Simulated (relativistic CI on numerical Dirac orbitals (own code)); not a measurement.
## Calculated levels, Hs104+

These numbers are calculated, not measured: Dirac-Coulomb-Breit CI, KLI orbitals optimised for each configuration, QED by a radiative potential, unscaled Slater integrals (own radial code, finite nucleus).

CI space (outside the closed core 1s2): 2s2, 2s 2p, 2p2, 2p 3s, 2p 3p, 2s 3s, 2s 3p, 2s 3d, 2s 4s, 2s 4p, 2s 4d, 2s 4f, 2s 5s, 2s 5p, 3s2, 2s 5d, 2s 5f, 2s 5g, 3s 3p, 3p2. Levels of other configurations are missing.

| No. | Configuration | Term | J | E (Ry) | % | Landé g | Lifetime (s) |
| --- | --- | --- | --- | --- | --- | --- | --- |
| 1 | 2s2 | 1S | 0 | 0.00 | 98 |  |  |
| 2 | 2s 2p | 3P° | 0 | 23.23 | 100 |  |  |
| 3 | 2s 2p | 3P° | 1 | 26.17 | 68 | 1.210 | 1.07e-10 |
| 4 | 2p2 | 3P | 0 | 65.01 | 66 |  | 6.37e-12 |
| 5 | 2s 2p | 3P° | 2 | 716.08 | 100 | 1.407 | 2.91e-13 |
| 6 | 2s 2p | 1P° | 1 | 727.78 | 68 | 1.092 | 1.25e-15 |
| 7 | 2p2 | 3P | 1 | 750.89 | 100 | 1.430 | 1.65e-15 |
| 8 | 2p2 | 1D | 2 | 751.65 | 66 | 1.074 | 1.71e-15 |
| 9 | 2p2 | 3P | 2 | 1447.38 | 66 | 1.250 | 8.41e-16 |
| 10 | 2p2 | 1S | 0 | 1456.06 | 67 |  | 8.04e-16 |
| 11 | 2s 3s | 3S | 1 | 2093.72 | 100 | 1.910 | 4.09e-16 |
| 12 | 2s 3s | 1S | 0 | 2099.27 | 99 |  | 4.85e-16 |
| 13 | 2s 3p | 3P° | 1 | 2103.62 | 66 | 1.242 | 3.09e-16 |
| 14 | 2s 3p | 3P° | 0 | 2104.28 | 100 |  | 3.09e-14 |
| 15 | 2p 3s | 3P° | 0 | 2121.40 | 100 |  | 5.21e-16 |
| 16 | 2p 3s | 3P° | 1 | 2121.61 | 66 | 1.243 | 4.47e-16 |
| 17 | 2p 3p | 3D | 1 | 2126.00 | 74 | 0.575 | 2.01e-16 |
| 18 | 2p 3p | 3P | 0 | 2135.28 | 66 |  | 1.94e-16 |
| 19 | 2s 3p | 3P° | 2 | 2310.00 | 100 | 1.441 | 7.29e-15 |
| 20 | 2s 3p | 1P° | 1 | 2311.02 | 67 | 1.153 | 4.73e-16 |
| 21 | 2s 3d | 3D | 1 | 2313.50 | 100 | 0.487 | 1.03e-16 |
| 22 | 2s 3d | 3D | 2 | 2313.61 | 62 | 1.044 | 9.78e-17 |
| 23 | 2p 3p | 3D | 2 | 2335.66 | 50 | 1.106 | 7.42e-16 |
| 24 | 2p 3p | 3P | 1 | 2335.91 | 50 | 1.485 | 6.48e-16 |
| 25 | 2s 3d | 3D | 3 | 2357.84 | 100 | 1.284 | 1.28e-16 |
| 26 | 2s 3d | 1D | 2 | 2359.69 | 62 | 1.045 | 1.26e-16 |
| 27 | 2s 4s | 3S | 1 | 2790.95 | 100 | 1.923 | 6.29e-16 |
| 28 | 2s 4s | 1S | 0 | 2792.92 | 100 |  | 6.89e-16 |
| 29 | 2s 4p | 3P° | 1 | 2794.72 | 67 | 1.254 | 4.77e-16 |
| 30 | 2s 4p | 3P° | 0 | 2794.93 | 100 |  | 1.26e-15 |
| 31 | 2p 3s | 3P° | 2 | 2821.19 | 100 | 1.425 | 4.93e-16 |
| 32 | 2p 3s | 1P° | 1 | 2822.41 | 67 | 1.077 | 3.05e-16 |
| 33 | 2p 3p | 3D | 2 | 2829.28 | 49 | 1.092 | 1.82e-16 |
| 34 | 2p 3p | 3P | 1 | 2829.50 | 50 | 1.409 | 1.85e-16 |
| 35 | 2s 4p | 3P° | 2 | 2879.94 | 100 | 1.453 | 4.25e-15 |
| 36 | 2s 4p | 1P° | 1 | 2880.33 | 67 | 1.173 | 7.40e-16 |
| 37 | 2s 4d | 3D | 1 | 2881.28 | 100 | 0.506 | 2.29e-16 |
| 38 | 2s 4d | 3D | 2 | 2881.36 | 62 | 1.056 | 2.28e-16 |
| 39 | 2s 4d | 3D | 3 | 2900.28 | 100 | 1.296 | 2.91e-16 |
| 40 | 2s 4d | 1D | 2 | 2900.97 | 62 | 1.063 | 2.85e-16 |
| 41 | 2s 4f | 3F° | 3 | 2901.01 | 58 | 1.010 | 5.31e-16 |
| 42 | 2s 4f | 3F° | 2 | 2901.16 | 100 | 0.665 | 5.30e-16 |
| 43 | 2s 4f | 3F° | 4 | 2909.86 | 100 | 1.218 | 5.71e-16 |
| 44 | 2s 4f | 1F° | 3 | 2910.05 | 58 | 1.031 | 5.73e-16 |
| 45 | 2p 3p | 3D | 3 | 3033.97 | 100 | 1.274 | 4.57e-16 |
| 46 | 2p 3p | 1P | 1 | 3034.19 | 55 | 1.277 | 4.50e-16 |
| 47 | 2p 3p | 3P | 2 | 3038.06 | 66 | 1.273 | 4.46e-16 |
| 48 | 2p 3p | 1S | 0 | 3041.81 | 67 |  | 4.39e-16 |
| 49 | 2s 5s | 3S | 1 | 3099.21 | 100 | 1.928 | 1.14e-15 |
| 50 | 2s 5s | 1S | 0 | 3100.14 | 100 |  | 1.13e-15 |
| 51 | 2s 5p | 3P° | 1 | 3101.01 | 67 | 1.260 | 8.20e-16 |
| 52 | 2s 5p | 3P° | 0 | 3101.11 | 100 |  | 1.64e-15 |
| 53 | 2s 5p | 3P° | 2 | 3143.79 | 100 | 1.459 | 5.00e-15 |
| 54 | 2s 5p | 1P° | 1 | 3143.94 | 67 | 1.183 | 1.22e-15 |
| 55 | 2s 5d | 3D | 1 | 3144.45 | 100 | 0.515 | 4.37e-16 |
| 56 | 2s 5d | 3D | 2 | 3144.49 | 62 | 1.061 | 4.35e-16 |
| 57 | 2s 5d | 3D | 3 | 3154.20 | 100 | 1.302 | 5.57e-16 |
| 58 | 2s 5d | 1D | 2 | 3154.54 | 62 | 1.071 | 5.48e-16 |
| 59 | 2s 5f | 3F° | 3 | 3154.57 | 58 | 1.016 | 1.00e-15 |
| 60 | 2s 5f | 3F° | 2 | 3154.64 | 100 | 0.673 | 9.98e-16 |
| 61 | 2s 5f | 3F° | 4 | 3159.13 | 100 | 1.224 | 1.08e-15 |
| 62 | 2s 5g | 3G | 4 | 3159.18 | 56 | 1.001 | 1.82e-15 |
| 63 | 2s 5g | 3G | 3 | 3159.23 | 100 | 0.752 | 1.82e-15 |
| 64 | 2s 5f | 1F° | 3 | 3159.23 | 58 | 1.038 | 1.08e-15 |
| 65 | 2s 5g | 3G | 5 | 3161.85 | 100 | 1.177 | 1.88e-15 |
| 66 | 2s 5g | 1G | 4 | 3161.89 | 56 | 1.022 | 1.88e-15 |

Energies count from the lowest computed level; ° marks odd parity; lifetimes are radiative, by E1, M1, E2, M2 decay to levels of this space only; some are left blank where a channel outside the calculation adds to the decay or the decay crosses a small, uncertain gap.

The mean weight of the leading LS term, summed over parents, in these 66 levels is 80 %, and that of the leading jj configuration (from the same eigenvectors) 100 %, so jj coupling describes them better and the LS labels are nominal.

At this charge energies of transitions that change n are usually good to better than 1 %, and those within a shell (Δn = 0) to a few per cent.

LS names give the leading component of a level, which can be under half, so a name can repeat, a term be missing and a line seem to break the LS rules.

Run time: the calculation behind this took 1 s of wall time on one thread (processor not recorded).
